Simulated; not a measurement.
Results of a calculation; reference values are marked as such.
Problem. Species: Ds I. Configuration: [Rn] 5f14 6d9 7s1 (a chosen configuration; the ground configuration is not known). Level of theory: scalar-relativistic Kohn-Sham, LDA (Slater exchange, Perdew-Wang correlation), spin-polarised, spherical densities, finite nucleus; open shells are filled with parallel spins first (spin-orbit coupling, left out, can overturn this in heavy ions); Fermi nuclear charge, rms radius 6.05 fm (estimated from 0.836 A^(1/3) + 0.57 fm) (a radial shooting solver on a logarithmic mesh with Libxc functionals). Some entries of the table are withheld. Estimate them.

orbital,occ.,eigenvalue (hartree),<r^2> (bohr^2),<1/r> (bohr^-1)
1s up,1,-6717.299,0.0001502,178.3
1s down,1,-6717.299,0.0001502,178.3
2s up,1,-1355.016,0.002188,42.13
2s down,1,-1355.014,0.002188,42.13
2p up,3,-1032.025,0.002233,30.60
2p down,3,-1032.024,0.002233,30.60
3s up,1,-361.0613,0.01420,15.09
3s down,1,-361.0605,0.01420,15.09
3p up,3,-274.6504,0.01681,11.96
3p down,3,-274.6496,0.01681,11.96
3d up,5,-219.9830,0.01432,10.80
3d down,5,-219.9820,0.01432,10.80
4s up,1,-101.7760,0.06354,6.605
4s down,1,-101.7747,0.06354,6.605
4p up,3,-73.78820,0.07964,5.421
4p down,3,-73.78691,0.07964,5.421
4d up,5,-52.99003,0.08588,4.856
4d down,5,-52.98859,0.08588,4.856
4f up,7,-33.36541,0.07807,4.502
4f down,7,-33.36405,0.07806,4.502
5s up,1,-25.71586,0.2466,3.125
5s down,1,-25.71333,0.2466,3.125
5p up,3,-16.42555,0.3294,2.570
5p down,3,-16.42296,0.3293,2.570
5d up,5,-8.92259,0.4268,2.188
5d down,5,-8.91956,0.4267,2.188
6s up,1,-4.35909,1.059,1.397
6s down,1,-4.34924,1.057,1.398
5f up,7,-2.05403,0.6623,1.729
5f down,7,-2.04870,0.6604,1.731
6p up,3,-1.95562,1.698,1.067
6p down,3,-1.93786,1.689,1.070
7s up,1,-0.31657,7.863,0.4813
7s down,0,-0.28568,8.109,0.4761
6d up,5,-0.23143,4.469,(1)
6d down,4,-0.20240,4.514,(2)

Solution. 
(1) 6d up <1/r> (bohr^-1): 0.6733
(2) 6d down <1/r> (bohr^-1): 0.6746

Run time: the calculation behind this took 0.48 s on one thread (processor not recorded).
